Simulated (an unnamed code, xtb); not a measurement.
Pulling on the O3–H4 bond in FHOSi (SMILES O[Si]F) (multiplicity 1 held, fragments rigid). Energies count from the point at 0.966 Å.
Geometry at that point (charge 0, multiplicity 1):
```tsv
atom	x (Å)	y (Å)	z (Å)
Si	0.0094	0.0060	0.6102
F	-0.7351	1.0256	-0.4174
O	0.7308	-1.0461	-0.4256
H	0.6386	-0.9461	-1.3817
```

| level | energy at R = 3.090 Å (eV) | cost |
|---|---|---|
| GFN2-xTB | 4.609 | - |
| R-MP2/cc-pV(D+d)Z | 5.745 | - |
| U-MP2/cc-pV(D+d)Z | 5.249 | - |
| R-SCS-MP2/cc-pV(D+d)Z | 5.457 | - |
| U-SCS-MP2/cc-pV(D+d)Z | 5.195 | - |
| R-CCSD/cc-pV(D+d)Z | 5.677 | - |
| U-CCSD/cc-pV(D+d)Z | 4.865 | - |
| R-CCSD(T)/cc-pV(D+d)Z | 4.415 | - |
| U-CCSD(T)/cc-pV(D+d)Z | 4.839 | - |
| R-CCSDT/cc-pV(D+d)Z | 4.839 | - |
| R-CCSDT(Q)/cc-pV(D+d)Z | 4.679 | - |
| SC-NEVPT2 on CASSCF(4,3)/cc-pV(D+d)Z | 5.327 | ×1 |
| FIC-MRCISD on CASSCF(4,3)/cc-pV(D+d)Z | 5.015 | - |
| FIC-MRCISD+Q on CASSCF(4,3)/cc-pV(D+d)Z | 5.044 | ×1 |

The rows run from 4.415 (R-CCSD(T)/cc-pV(D+d)Z) to 5.745 eV (R-MP2/cc-pV(D+d)Z). With the bond this far stretched, coupled cluster on a closed-shell reference breaks down: R-CCSD (5.677 eV) ends too high and the perturbative triples of R-CCSD(T) (4.415 eV) overshoot downwards, which is a failure of the method and not the bond's true energy. In cc-pV(D+d)Z the value moves U-MP2 5.249, U-CCSD 4.865, U-CCSD(T) 4.839, a shift of -0.410 from U-MP2 to U-CCSD(T).

Restricted levels (R-, RO-) in cc, def2 and unpolarised 6-31G sets keep to the state of the molecule at rest. Unrestricted levels (U-) break spin symmetry where that is lower. Active spaces are followed from a long bond inwards. Curves can end on different states.

Correlated levels freeze the cores.

Doubts at one or more of the structures used: a restricted determinant that unrestricted orbitals would lower (R-MP2/cc-pV(D+d)Z, R-SCS-MP2/cc-pV(D+d)Z, R-CCSD/cc-pV(D+d)Z, R-CCSD(T)/cc-pV(D+d)Z, R-CCSDT/cc-pV(D+d)Z, R-CCSDT(Q)/cc-pV(D+d)Z); a spin-contaminated determinant (U-MP2/cc-pV(D+d)Z, U-SCS-MP2/cc-pV(D+d)Z, U-CCSD/cc-pV(D+d)Z, U-CCSD(T)/cc-pV(D+d)Z); other coupled-cluster roots lie near (R-CCSD/cc-pV(D+d)Z, R-CCSD(T)/cc-pV(D+d)Z, R-CCSDT/cc-pV(D+d)Z, R-CCSDT(Q)/cc-pV(D+d)Z); T1 above 0.05 (U-CCSD/cc-pV(D+d)Z, U-CCSD(T)/cc-pV(D+d)Z); active orbitals that take no part (SC-NEVPT2 on CASSCF(4,3)/cc-pV(D+d)Z, FIC-MRCISD on CASSCF(4,3)/cc-pV(D+d)Z, FIC-MRCISD+Q on CASSCF(4,3)/cc-pV(D+d)Z).

Codes used: unnamed code; xtb for the GFN methods.  The GFN methods have no spin term and hold the electronic entropy of 300 K.

Costs are rough ratios of core time to FIC-NEVPT4(SD) on CASSCF(4,3)/cc-pV(D+d)Z (about 1.6 s over the structures, on one shared machine); a dash marks a level with no comparable run of its own.
